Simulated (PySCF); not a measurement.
Computed with PBE-D3(BJ)/def2-TZVP // B3LYP-D3(BJ)/def2-TZVP (PySCF). All species are isolated molecules in the gas phase. Delta-SCF ions had no search for a lower state. 

Reference species (SMILES): `N#CO` (neutral, multiplicity 1).

- LUMO: -1.33 eV
- vertical ionisation energy (Delta-SCF): 11.83 eV

Changed species: `N#CN(C)C` (X = dimethylamino; the reference has X = hydroxy).

### Question
What does the change do to the LUMO and vertical ionisation energy (Delta-SCF)?

### Answer
the LUMO increases by 1.21 eV, to -0.12 eV; the vertical ionisation energy (Delta-SCF) falls by 2.74 eV, to 9.09 eV.
